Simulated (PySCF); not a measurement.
Ground-state electric properties of a mixed set of molecules.

All values: CAM-B3LYP/def2-SVPD (PySCF) at GFN2-xTB geometries, gas phase, one conformer each. Core orbitals are frozen in the response; Δα² is half the sum of the squared differences of the principal polarisabilities.

Problem. Rank by HOMO–LUMO gap, lowest first.
A. `O=C[C@H]1[SiH2][SiH2][SiH2]C1=O`
B. `CCO[C@H](F)CO`
C. `CC(=O)C1=NN([SiH3])N=C1`
D. `CP1CCSCC1`
E. `C=C[P@](C)(=S)CC`
F. `C#Cc1nn[nH]c1C`

Solution. A (7.77 eV), E (8.04 eV), C (8.61 eV), F (8.83 eV), D (8.97 eV), B (10.71 eV).

Problem. Rank by polarisability anisotropy Δα, highest first.
A. `[CH2:1]=[CH:2][P@:3]([CH3:4])(=[S:5])[CH2:6][CH3:7]` with C1–C2–P3–C4 128°, C2–P3–C6–C7 70°
B. `[CH3:1][P:2]1[CH2:3][CH2:4][S:5][CH2:6][CH2:7]1` with C1–P2–C3–C4 163°, P2–C3–C4–S5 -72°, C3–C4–S5–C6 62°, C4–S5–C6–C7 -62°
C. `[CH3:1][CH2:2][O:3][C@H:4]([F:5])[CH2:6][OH:7]` with C1–C2–O3–C4 -173°, C2–O3–C4–F5 -64°, O3–C4–C6–O7 49°, C4–C6–O7–H -41°
D. `[O:1]=[CH:2][C@H:3]1[SiH2:4][SiH2:5][SiH2:6][C:7]1=[O:8]` with O1–C2–C3–Si4 -75°, C2–C3–Si4–Si5 67°, C3–Si4–Si5–Si6 18°, Si4–Si5–Si6–C7 8°, Si5–Si6–C7–O8 128°
E. `C#CC1=C(C)NN=N1`
F. `[CH3:1][C:2](=[O:3])[c:4]1[cH:5][n:6][n:7]([SiH3:8])[n:9]1` with C1–C2–C4–C5 180°

Solution. F (7.99 Å³), E (7.67 Å³), B (3.83 Å³), D (2.84 Å³), C (2.01 Å³), A (1.65 Å³).

All values together:

```json
{"SMILES": "CC(=O)c1cnn([SiH3])n1", "formula": "C4H7N3OSi", "μ (D)": "3.82", "HOMO (eV)": "-9.11", "LUMO (eV)": "-0.50", "α (Å³)": "14.07", "Δα (Å³)": "7.99", "electrons": "74", "α per electron (Å³)": "0.190"}
{"SMILES": "C#Cc1nn[nH]c1C", "formula": "C5H5N3", "μ (D)": "5.16", "HOMO (eV)": "-8.21", "LUMO (eV)": "0.62", "α (Å³)": "11.47", "Δα (Å³)": "7.67", "electrons": "56", "α per electron (Å³)": "0.205"}
{"SMILES": "CP1CCSCC1", "formula": "C5H11PS", "μ (D)": "1.45", "HOMO (eV)": "-7.64", "LUMO (eV)": "1.33", "α (Å³)": "15.17", "Δα (Å³)": "3.83", "electrons": "72", "α per electron (Å³)": "0.211"}
{"SMILES": "C=C[P@](C)(=S)CC", "formula": "C5H11PS", "μ (D)": "4.59", "HOMO (eV)": "-7.65", "LUMO (eV)": "0.39", "α (Å³)": "15.68", "Δα (Å³)": "1.65", "electrons": "72", "α per electron (Å³)": "0.218"}
{"SMILES": "CCO[C@H](F)CO", "formula": "C4H9FO2", "μ (D)": "3.37", "HOMO (eV)": "-9.51", "LUMO (eV)": "1.20", "α (Å³)": "9.03", "Δα (Å³)": "2.01", "electrons": "58", "α per electron (Å³)": "0.156"}
{"SMILES": "Fc1ccc(Cl)cc1", "formula": "C6H4ClF", "μ (D)": "0.10", "HOMO (eV)": "-8.42", "LUMO (eV)": "0.14", "α (Å³)": "11.99", "Δα (Å³)": "7.66", "electrons": "66", "α per electron (Å³)": "0.182"}
{"SMILES": "O=C[C@H]1[SiH2][SiH2][SiH2]C1=O", "formula": "C3H8O2Si3", "μ (D)": "3.11", "HOMO (eV)": "-8.33", "LUMO (eV)": "-0.56", "α (Å³)": "17.79", "Δα (Å³)": "2.84", "electrons": "84", "α per electron (Å³)": "0.212"}
```

Conformers: `[CH3:1][C:2](=[O:3])[c:4]1[cH:5][n:6][n:7]([SiH3:8])[n:9]1` with C1–C2–C4–C5 180°; `[CH3:1][P:2]1[CH2:3][CH2:4][S:5][CH2:6][CH2:7]1` with C1–P2–C3–C4 163°, P2–C3–C4–S5 -72°, C3–C4–S5–C6 62°, C4–S5–C6–C7 -62°; `[CH2:1]=[CH:2][P@:3]([CH3:4])(=[S:5])[CH2:6][CH3:7]` with C1–C2–P3–C4 128°, C2–P3–C6–C7 70°; `[CH3:1][CH2:2][O:3][C@H:4]([F:5])[CH2:6][OH:7]` with C1–C2–O3–C4 -173°, C2–O3–C4–F5 -64°, O3–C4–C6–O7 49°, C4–C6–O7–H -41°; `[O:1]=[CH:2][C@H:3]1[SiH2:4][SiH2:5][SiH2:6][C:7]1=[O:8]` with O1–C2–C3–Si4 -75°, C2–C3–Si4–Si5 67°, C3–Si4–Si5–Si6 18°, Si4–Si5–Si6–C7 8°, Si5–Si6–C7–O8 128°.

Problem. How closely does the mean polarisability follow the number of electrons in this set?

Solution. The correlation coefficient is 0.92; α per electron runs from 0.156 to 0.218 Å³.

Cost: 7 timed runs behind this (TDDFT CAM-B3LYP/def2-SVPD; inputs of 12 to 18 atoms) needed 36 s to 2.7 min of wall time each (median 68 s), on one thread of Arm Neoverse N1 or Arm Neoverse V1 (where recorded). Some hosts were shared with other jobs, which can slow a run.
